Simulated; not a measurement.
Abstraction of Cl: Si2H3Cl3 + C2H2ClSi → Si2H3Cl2 + C2H2Cl2Si

Species: Si2H3Cl3 `Cl[SiH2][SiH](Cl)Cl`, singlet; C2H2ClSi `C#C[SiH]Cl`, doublet; Si2H3Cl2 `Cl[SiH][SiH2]Cl`, doublet; C2H2Cl2Si `C#C[SiH](Cl)Cl`, singlet. A radical takes Cl: the energy is the difference in strength between two Si–Cl bonds in different surroundings.

Shapes, held fixed at every level: PBE0-D4/def2-TZVP. Flexible molecules stand in one conformer, not always the lowest. Programs: an electronic-structure code. The zero-point and thermal change to 298 K, harmonic and unscaled (PBE0-D4/def2-TZVP), is +0.5 kJ/mol.

```
               level                    kind  ΔH(298 K) (kJ/mol)  less CCSD(T)/CBS estimate core time (sum over the molecules)
    SPW92/def2-TZVPP                     LDA                -8.1                       +6.5                               17 s
 BHLYP-D4/def2-TZVPP           global hybrid               -11.6                       +3.0                               58 s
  wB97X-V/def2-TZVPP  range-separated hybrid               -12.3                       +2.3                              2 min
   B2PLYP/def2-TZVPP           double hybrid               -12.7                       +1.9                               75 s
      MP2/def2-TZVPP     perturbation theory               -27.5                      -12.9                                  –
    CCSD(T)/def2-SVP   coupled cluster or CI               -15.4                       -0.8                               48 s
     CCSD/def2-TZVPP   coupled cluster or CI               -15.1                       -0.5                                  –
CCSD(T)/CBS estimate   coupled cluster or CI               -14.6                        0.0                             24 min
```

The highest level, CCSD(T)/CBS estimate, gives ΔH(298 K) = -14.6 kJ/mol; the levels span -27.5 to -8.1. The column of differences is taken from that level and isn't an error. No measured value is set beside it here. Spin contamination: C2H2ClSi (⟨S²⟩ up to 0.83). Open shells run unrestricted unless RO is named. The CBS estimate extrapolates MP2 from def2-TZVPP and def2-QZVPP and adds CCSD(T) − MP2 in the triple-zeta set, cores frozen. Core time is wall time times threads, on shared x86 and Arm servers, and rough.

Cost: 28 of the runs behind this (inputs of 6 to 8 atoms) took 0.8 s to 4.8 min of wall time each (median 9 s), on 2 to 4 threads of Intel Xeon Platinum 8581C (where recorded). For example: CCSD(T)/def2-SVP single point (4 runs), 1.8 to 9.5 s each; BHLYP-D4/def2-TZVPP single point (4 runs), 2.4 to 9.5 s each; wB97X-V/def2-TZVPP single point (4 runs), 4.9 to 23 s each; CCSD(T)/def2-TZVPP single point (4 runs), 53 s to 3.6 min each; PBE0-D4/def2-TZVP vibrational analysis (4 runs), 53 s to 4.8 min each. This isn't a like-for-like benchmark. Some hosts were shared with other jobs. The program was a development build.
